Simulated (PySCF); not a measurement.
[Ti(CN)5]2- holds Ti(III), d1, at total charge -2. The structure is a PBE0-D3(BJ)/def2-SVP, IEF-PCM water geometry optimised for multiplicity 2; coordination trigonal bipyramidal, point group C2v, metal–donor distances 2.14–2.18 Å.

Method (PySCF 2.14, density fitting): CASSCF(1,5) with orbitals averaged over all microstates of the shell, strongly contracted NEVPT2 on the averaged canonical orbitals; basis x2c-TZVPall on the metal, x2c-SVPall elsewhere; spin-free X2C; IEF-PCM water; spin-orbit coupling by state interaction with the mean-field operator over all roots.

CASSCF energies above the lowest CASSCF root:

```tsv
state	CASSCF / cm⁻¹
2A2	0
2B1	816
2A1	4255
2B2	7164
2A1	23548
```

Question: How does dynamic correlation (SC-NEVPT2) move these states?

Answer: 
```tsv
state	NEVPT2 / cm⁻¹	shift / cm⁻¹
2A2	0	0
2B1	660	-156
2A1	4413	+158
2B2	7406	+242
2A1	26567	+3019
```

An active orbital has only 0.73 squared overlap with the free ion's shell, so the metal shell alone is a small active space here. NEVPT2 on the d shell alone tends to put d–d bands too high for such charged or covalently bound ions.

Timing: the PySCF run behind this (11 atoms in its input) needed 23 s of wall time on one thread of Arm Neoverse V1, with a peak memory of 0.84 GiB. The host was shared, so the time is rough.
